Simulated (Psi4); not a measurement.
Here is a job for Psi4.
```
memory 2 GB

molecule mol {
0 1
C    -0.014757    0.011163   -1.162762
C     0.003475   -0.002628    0.273792
N     0.017974   -0.013596    1.416241
H    -0.009997    1.041350   -1.516885
H     0.865048   -0.506705   -1.542852
H    -0.913176   -0.490678   -1.520130
}

set {
  basis def2-svp
  reference rks
}

energy('cam-b3lyp')
print_variables()
```

### Question
What does this run give for the dipole moment, number of basis functions, nuclear repulsion energy, total energy?

### Answer

The dipole moment comes out as 3.74 D and the number of basis functions is 57. The nuclear repulsion energy is 59.1247 Eh. The total energy is -132.579866 Ha.
